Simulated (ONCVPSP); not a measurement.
## Pseudopotential generation for Bk: ONCV, PBE, scalar-relativistic.

The input file (ONCVPSP 4.0.1):

```
# ATOM AND REFERENCE CONFIGURATION
# atsym  z   nc   nv     iexc    psfile
  Bk 97.00   13    4        4      upf
#
#   n    l    f
    1    0    2.00
    2    0    2.00
    2    1    6.00
    3    0    2.00
    3    1    6.00
    3    2   10.00
    4    0    2.00
    4    1    6.00
    4    2   10.00
    4    3   14.00
    5    0    2.00
    5    1    6.00
    5    2   10.00
    5    3    9.00
    6    0    2.00
    6    1    6.00
    7    0    2.00
#
# PSEUDOPOTENTIAL AND OPTIMIZATION
# lmax
    3
#
#   l,   rc,      ep,       ncon, nbas, qcut
    0    1.70    0.00    4    8    8.90
    1    1.55    0.00    4    8    5.10
    2    1.30    0.22    4    9    7.60
    3    1.65    0.00    4    9   10.90
#
# LOCAL POTENTIAL
# lloc, lpopt,  rc(5),   dvloc0
    2    5    1.30    0.00
#
# VANDERBILT-KLEINMAN-BYLANDER PROJECTORs
# l, nproj, debl
    0    3    1.70
    1    1    3.60
    2    0    1.10
    3    2    2.30
#
# MODEL CORE CHARGE
# icmod, fcfact, rcfact
    3    1.50    1.35
#
# LOG DERIVATIVE ANALYSIS
# epsh1, epsh2, depsh
   -4.00    5.00    0.02
#
# OUTPUT GRID
# rlmax, drl
    6.00    0.01
#
# TEST CONFIGURATIONS
# ncnf
    4
# nvcnf
#   n    l    f
    4
    5    3    9.00
    6    0    2.00
    6    1    6.00
    7    0    1.00
#
    4
    5    3    9.00
    6    0    2.00
    6    1    6.00
    7    0    0.00
#
    4
    5    3    8.00
    6    0    2.00
    6    1    6.00
    7    0    0.00
#
    4
    5    3    9.00
    6    0    2.00
    6    1    6.00
    7    0    1.50
#
```

Command:

```bash
oncvpsp.x < Bk.dat > Bk.out
```

Output (shortened: citation, most of the input echo, consistency checks and plot data are left out):

```
ONCVPSP  (Optimized Norm-Conservinng Vanderbilt PSeudopotential)
scalar-relativistic version 4.0.1

#   n    l    f        energy (Ha)
    1    0    2.00    -4.8645858E+03
    2    0    2.00    -9.2840977E+02
    2    1    6.00    -7.5479109E+02
    3    0    2.00    -2.3831511E+02
    3    1    6.00    -1.9077142E+02
    3    2   10.00    -1.5315464E+02
    4    0    2.00    -6.2551322E+01
    4    1    6.00    -4.7073531E+01
    4    2   10.00    -3.2757909E+01
    4    3   14.00    -1.8006729E+01
    5    0    2.00    -1.4174250E+01
    5    1    6.00    -9.2734779E+00
    5    2   10.00    -4.4606916E+00
    5    3    9.00    -1.3144074E-01
    6    0    2.00    -2.0012218E+00
    6    1    6.00    -8.7225414E-01
    7    0    2.00    -1.4471630E-01

Reference configufation results
  iterations    33
  all-electron total energy (Ha)   -3.20774464D+04

Begin loop to  construct optimized pseudo wave functions
and semi-local pseudopoentials for all angular momenta

   Wellstate for l =  0  n =  8
     eigenvalue =   1.5553
     asymptotic potential =   2.0553
     half-point radius =  3.5876

Calculating optimized projector #   1

 for l=   0

    Fraction of norm inside rc  0.825937
    Optimizing pswf for qcut=   8.89 a_B^-1,  ecut=  39.55 Ha
    Residual kinetic energy error=  3.66D-08 Ha
 ERROR pspot:  first pseudo wave function has node,          program will stop
 ERROR pspot: try changing psp parameters for this l
```

The run stopped because the optimised pseudo-wave of the first projector has a node, so the radial equation cannot be inverted for a potential.

The run took about 0.38 s on one core of a shared server CPU.
